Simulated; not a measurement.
Coupled-cluster diagnostics for Ge₅C.

Geometry of the singlet (PBE-D4/def2-SVP):

```xyz
6

Ge   -0.506    2.136    0.545
Ge   -0.858   -0.286    1.254
Ge    1.425    0.595   -0.079
Ge   -1.053    0.467   -1.496
Ge    1.036   -2.011    0.446
C    -0.044   -0.901   -0.671
```

Correlated methods freeze 46 core orbitals; core or outer-core shells of Ge are correlated, in sets that lack core-valence functions. Another isomer (singlet) lies 0.48 eV lower at PBE0-D4/def2-TZVP; other spin states weren't run for this one.

Problem. Estimate the CCSD(T) correlation energy, the shares of MP2 and (T), T1 and the reference's ⟨S²⟩ for: charge 0, singlet, own geometry in def2-SVP; and the rough time on 4 threads of Intel Xeon 6975P-C on a shared host.

Solution. 
```csv
state,basis,correlation (eV),MP2 share (%),(T) share (%),T1,⟨S²⟩ (pure),wall time
"charge 0, singlet, own geometry",def2-SVP,-34.344,99.6,5.4,0.015,0.00 (0.00),25 s
```
Customary marks for T1 are 0.02 (closed shells), 0.045 (open shells) and about 0.05 (3d metals). T1 stays under 0.02 throughout.
